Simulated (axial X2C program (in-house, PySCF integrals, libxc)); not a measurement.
## Curves of ThS⁺ from open-shell CI on f0 s1 d(πδ)0

Computed with an axial X2C code built on PySCF integrals: two-component X2C with atomic mean-field Coulomb and Gaunt terms, basis Th dyall-v3z, S dyall-v3z (cores contracted in-house). Orbitals come from Hartree–Fock averaged over the configuration Th f0 s1 d(πδ)0; CI then distributes these electrons over the f, s, d(πδ) shells of Th.

Scan along the bond; masses Th 232.038 u, S 31.972 u. Energies in cm⁻¹ from the lowest point; levels are followed by energy order within each Ω. Lowest level at 2.316 Å: 100% s1.

```csv
R (Å),(1)Ω=1/2,(1)Ω=3/2,(1)Ω=5/2,(2)Ω=1/2
2.154,3898,8079,10019,16018
2.235,871,4476,6480,11849
2.316,0,3030,5096,9915
2.409,983,3373,5510,9785
2.501,3467,5261,7465,11287
2.605,7515,8686,10965,14362
2.733,13611,14096,16466,19458
```

(1) Fit the curves (1)Ω=1/2, (1)Ω=3/2, (1)Ω=5/2, (2)Ω=1/2 near their minima.

There is no dynamic correlation: spin–orbit spacings and, for f shells, spacings inside one term are the most reliable numbers, splittings between terms come out too wide, and energies between configurations are not reliable, so the lowest level need not be the ground state of the molecule. At most 6 roots were kept for each Ω > 0 (twice that for Ω = 0) within 2.2 eV of the lowest, so higher up levels can be missing between those listed; levels with Ω > 0 are doubly degenerate and listed once, Ω = 0 levels singly. Some active spinors are only partly of the character that their shell is named for, so the shell names and counts are nominal. States that fill the shells left empty in the average are placed too high.

## Answers

(1) From the open-shell CI curves, Te from the lowest:

```json
{"level": "(1)Ω=1/2", "Te (cm⁻¹)": "0", "Re (Å)": "2.315", "ωe (cm⁻¹)": "545.4"}
{"level": "(1)Ω=3/2", "Te (cm⁻¹)": "2935", "Re (Å)": "2.344", "ωe (cm⁻¹)": "521.2"}
{"level": "(1)Ω=5/2", "Te (cm⁻¹)": "5022", "Re (Å)": "2.341", "ωe (cm⁻¹)": "524.0"}
{"level": "(2)Ω=1/2", "Te (cm⁻¹)": "9606", "Re (Å)": "2.368", "ωe (cm⁻¹)": "512.6"}
```

Without dynamic correlation distances can be off by several hundredths of an Å (long for ionic bonds, short for multiple bonds) and the wavenumbers are rough.

Time and hardware: 9 timed runs behind this (inputs of 2 atoms) took 2.9 to 60 s of wall time each (median 4.3 s), on one thread of AMD EPYC 7R43 (Zen 3). The hosts were shared with other jobs, which can slow a run.
